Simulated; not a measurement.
Two structures of CH$_{4}$F$_{2}$OSi, singlet, reached by relaxing down either side of one saddle point (PBE0-D4/def2-TZVP). Energies are electronic, without zero-point energy. Basis: def2-TZVPP and def2-QZVPP; cores frozen in the correlated methods. Extrapolation: Hartree–Fock as exp(−7.88 √X), correlation as X^−2.97. First:

```xyz
9
angstrom
Si -0.4625 0.0210 0.4036
C 1.2112 -0.0573 -0.3347
O -1.5800 0.0776 -0.7689
H -2.5089 0.1223 -0.5380
F -0.6105 1.2848 1.3567
F -0.7309 -1.2275 1.3504
H 1.9731 -0.0978 0.4460
H 1.3973 0.8224 -0.9537
H 1.3113 -0.9455 -0.9615
```

Second:

```xyz
9
angstrom
Si -1.1929 0.0845 0.9180
C 0.9323 -0.0703 -0.8150
O -2.4004 0.0322 0.0236
H -0.1587 -0.0835 -0.9871
F -0.4748 1.3672 1.4652
F -0.5816 -1.1018 1.7438
H 1.2342 -0.2942 0.2097
H 1.3045 0.9125 -1.0954
H 1.3374 -0.8466 -1.4629
```

**Question.** Which bonds change from the first to the second?

**Answer.** CH₄F₂OSi ([CH3][Si]([OH])([F])[F]) → SiOF₂ ([O][Si]([F])[F]) + CH₄; bonds formed: C2–H4; bonds broken: Si1–C2, O3–H4.

**Question.** Give the saddle point's structure and its height above each. (To be estimated.)

**Answer.** The calculation gives: 303.5 kJ/mol above the first and 72.3 kJ/mol above the second (CCSD(T) at an estimated basis limit (MP2 extrapolated from triple and quadruple zeta, plus CCSD(T) − MP2 in triple zeta)).
```csv
atom,x (Å),y (Å),z (Å)
Si1,-0.8229,0.1506,0.7117
C2,0.7863,-0.1138,-0.5791
O3,-1.8925,-0.1671,-0.3487
H4,-0.4764,-0.2334,-0.8455
F5,-0.5602,1.5952,1.2824
F6,-0.4697,-0.8143,1.9062
H7,1.3178,-0.8633,0.0078
H8,1.2394,0.8742,-0.5088
H9,0.8783,-0.4279,-1.6261
```

No T1 diagnostic of these runs exceeds 0.015.

Labels in which every atom is bracketed show which atoms are joined, not bond orders.

For scale, one of the runs: CCSD(T)/def2-TZVPP, 222 basis functions, launched by `dft run in.yaml --threads 4 --pin off --events-out ev --progress --plain --max-ram 9574MiB`. The run took 2.1 min on 4 CPU threads of an Intel Xeon (shared host), with 3.7 GiB of host memory at its peak.
